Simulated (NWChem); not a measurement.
```csv
,SMILES,formula,geometry optimised at
A,[F][V](=[O])([F])[F],VOF3,PBE-D3(BJ)/def2-SVP
B,[F][Ta](=[O])([F])[F],TaOF3,PBE0/def2-SVP
C,[Cl][Ba][Cl],BaCl2,PBE-D3(BJ)/def2-SVP
D,[I][Ta]([I])([I])([I])[I],TaI5,PBE0/def2-SVP
```

### Question
Rank by dipole moment, lowest first, as NWChem gives it at PBE/def2-SVP; def2 core potentials past Kr.

### Answer
D (0.00 D), A (0.51 D), B (1.70 D), C (7.17 D)
